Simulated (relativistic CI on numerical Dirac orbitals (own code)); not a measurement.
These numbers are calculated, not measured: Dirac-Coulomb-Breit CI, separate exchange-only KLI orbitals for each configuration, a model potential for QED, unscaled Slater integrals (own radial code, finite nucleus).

Configuration list (outside the closed core 1s2): 2s, 2p, 3s, 3p, 3d, 4s, 4p, 4d, 4f, 5s, 5p, 5d, 5f, 5g, 6s, 6p, 6d. Levels of other configurations are missing.

At this charge energies of transitions that change n are usually good to better than 1 %, and those within a shell (Δn = 0) to a few per cent.

Outline of the computed level scheme of Md XCIX. Lowest level of each configuration: 2s 2S_1/2 at 0.0 eV; 2p 2P°_1/2 at 326.2 eV; 3s 2S_1/2 at 23934.7 eV; 3p 2P°_1/2 at 24015.5 eV; 3d 2D_3/2 at 26024.9 eV; 4s 2S_1/2 at 31969.3 eV; 4p 2P°_1/2 at 32000.6 eV; 4d 2D_3/2 at 32835.8 eV; 4f 2F°_5/2 at 33037.3 eV.

Some strong electric-dipole decays among the lowest 15 levels: 3d 2D_3/2 → 2p 2P°_1/2 (6.4e+15 s⁻¹); 3d 2D_5/2 → 2p 2P°_3/2 (6.1e+15 s⁻¹); 3p 2P°_1/2 → 2s 2S_1/2 (3.4e+15 s⁻¹); 4d 2D_3/2 → 2p 2P°_1/2 (2.4e+15 s⁻¹); 4d 2D_5/2 → 2p 2P°_3/2 (2.0e+15 s⁻¹); 3p 2P°_3/2 → 2s 2S_1/2 (1.4e+15 s⁻¹); 4p 2P°_1/2 → 2s 2S_1/2 (1.4e+15 s⁻¹); 4f 2F°_5/2 → 3d 2D_3/2 (1.3e+15 s⁻¹).

Time and hardware: the run behind this needed 0.91 s of wall time on one thread (processor not recorded).
